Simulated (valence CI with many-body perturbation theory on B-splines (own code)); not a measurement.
## Pa⁵²⁺ in brief

Calculated by relativistic CI+MBPT: three valence electrons over a frozen Dirac-Fock core [Kr], radial functions for each j: 7 s, 7 p, 8 d, 6 f, 4 g, 1 h, with the one-electron correlation potential Σ1 (screened to all orders), the two-electron term Σ2, the three-electron term Σ3, Breit, model QED; selected single and double excitations, second order for the rest, scaled by the run's own slope (own B-spline code, finite nucleus).

No measured spectrum was set against this ion. As an estimate, large intervals hold to a few tenths of a per cent, small ones and those within an open d or f shell to about a per cent. The list stops below the first excitations out of the core. Only levels of the ground parity were solved; by the run's estimate the other parity begins above the list, which can be wrong where configurations are misplaced.

Levels are named by their leading jj configuration (3d3/2^4 stands for four electrons in 3d with j = 3/2), which in mixed levels can hold well under half, so a name can repeat and another be missing.

Rates and lifetimes use the calculated energies. Strong lines usually hold to 10 to 20 %, long lifetimes can be off by a factor of two.

(1) What is the ground level?

(2) What is the ionisation energy?

(3) How well does LS coupling describe the low levels?

Results:

(1) (4d3/2^3) J=3/2, composition 41 % 4d3 2D + 41 % 4d3 4F + 12 % 4d3 2P, g = 0.746.

(2) 3042.2 eV; NIST lists 3040 ± 4 eV (theoretical).

(3) Among the lowest 19 levels the leading LS term, summed over configurations, holds 57 % on average. For single configurations the figures are 57 % in LS and 99 % in jj coupling. Terms mix most in the J = 3/2 level at 434960 cm⁻¹, where the leading one holds 38 %.

Cost: the calculation behind this needed 37 s on one thread of Arm Neoverse V1. The host was shared with other jobs, which can slow a run.
